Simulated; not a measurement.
The gradient vanishes at this geometry of CH6Si2.

```xyz
9

C     -0.0754     0.2607     0.6656
Si    -1.2202    -0.1487    -0.7222
Si     1.6189     0.0735     0.6327
H     -0.5131     0.6537     1.5801
H     -2.2150    -1.1805    -0.3281
H     -1.9865     1.0428    -1.1724
H     -0.4426    -0.6667    -1.8760
H      2.3332    -0.4485    -0.5460
H      2.5008     0.4136     1.7664
```
Charge 0, spin multiplicity 1.

### Question
Minimum or saddle, according to B3LYP (VWN5)/def2-TZVP, restricted?

### Answer
Minimum. Vibrational wavenumbers (cm⁻¹): 150, 176, 306, 520, 559, 593, 666, 763, 794, 946, 949, 957, 969, 982, 1163, 2195, 2203, 2213, 2256, 2283, 3139. Another start of this set ends 5.04 kcal/mol lower at this level (C1[SiH2][SiH2]1; C2v).
